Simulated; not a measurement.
CH₆BClSi (`B[SiH2]CCl`) at its PBE0-D4/def2-TZVP geometry, where that method's forces vanish. Total charge 0; spin multiplicity 1.

```xyz
10

B     1.5078    0.3260   -0.0566
Si   -0.1547   -0.1136    0.9971
C    -1.1886   -0.1545   -0.6167
Cl    0.2183   -0.2735   -1.7671
H     1.7082    1.4747   -0.3314
H     2.4295   -0.4317   -0.1369
H    -0.2434   -1.4595    1.6308
H    -0.7356    0.8659    1.9593
H    -1.7039    0.7718   -0.8655
H    -1.8376   -1.0056   -0.8129
```

(1) What forces (eV/Å) does ωB97M-V/def2-TZVPP give on these atoms? (Best estimate.)

Answers

(1) The program gave:
```
B1   0.154  0.066  0.068
Si2 -0.018 -0.017  0.141
C3  -0.186  0.020  0.044
Cl4  0.037 -0.053 -0.204
H5  -0.029 -0.148  0.049
H6  -0.125  0.101  0.021
H7   0.010  0.141 -0.072
H8   0.062 -0.107 -0.108
H9   0.039 -0.093  0.031
H10  0.057  0.090  0.029
```

Wall times of runs on this molecule (10 atoms): PBE0-D4/def2-TZVPP single point, 4.1 s; PBE0-D4/def2-TZVP vibrational analysis, 2.9 min. They ran on 2 threads of Arm Neoverse V2. The hosts were shared, so the times are rough. The program was a development build.
